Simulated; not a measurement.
**Pulling the pair apart**

The pair of Br⁻ (SMILES [Br-], atom 1) and C2H3N (SMILES CC#N, atoms 2–7), both closed shells, in one local arrangement (a lower one may exist), relaxed at PBE0-D4/def2-TZVPD:

| atom | x (Å) | y (Å) | z (Å) |
| --- | --- | --- | --- |
| Br1 | -0.1983 | 0.0845 | -3.2946 |
| C2 | -0.1094 | 0.2899 | 0.2101 |
| C3 | 0.3248 | -0.6394 | 1.2281 |
| N4 | 0.6684 | -1.3723 | 2.0478 |
| H5 | 0.0028 | -0.1048 | -0.8159 |
| H6 | -1.1637 | 0.5327 | 0.3529 |
| H7 | 0.4753 | 1.2093 | 0.2717 |

C2H3N is shifted rigidly along the line between the mean atom positions of the two fragments (negative: closer). Counterpoise interaction energies in kcal/mol. Program: an electronic-structure code. Basis: def2-TZVPPD. Cores are frozen in the correlated methods. Filled d shells of the heavier atoms are correlated. The def2 sets are not built for correlating such inner shells, so the correlated values are less sure here. B3LYP uses VWN-RPA correlation.

| shift (Å) | B3LYP-D4 | PBE0-D4 | PBE-D4 |
| --- | --- | --- | --- |
| -0.25 | -11.99 | -12.88 | -13.31 |
| -0.12 | -12.97 | -13.68 | -14.04 |
| 0.00 | -13.33 | -13.90 | -14.20 |
| 0.12 | -13.28 | -13.73 | -14.00 |
| 0.30 | -12.80 | -13.14 | -13.37 |
| 0.62 | -11.38 | -11.60 | -11.78 |
| 1.25 | -8.63 | -8.75 | -8.86 |
| 2.49 | -5.32 | -5.30 | -5.33 |

Problem. What does CCSD(T) give at these shifts? (An estimate is asked for; the value comes from the calculation.)

Solution. By the calculation: -10.43, -11.62, -12.14, -12.21, -11.87, -10.64, -8.11, -4.92 kcal/mol. For zero shift, CCSD(T) at an estimated basis limit (MP2 extrapolated from triple and quadruple zeta, plus CCSD(T) − MP2 in triple zeta) gives -12.98 kcal/mol. These are counterpoise interaction energies, counted from the two frozen fragments.

The T1 diagnostic stays at or below 0.010.

For scale, one of the runs: CCSD(T)/def2-TZVPPD, 219 basis functions, launched by `dft run in.yaml --threads 4 --pin off --events-out ev --progress --plain --max-ram 9574MiB`. The run took 65 s on 4 CPU threads of an AMD EPYC 9R14 (shared host), with 3.5 GiB of host memory at its peak.
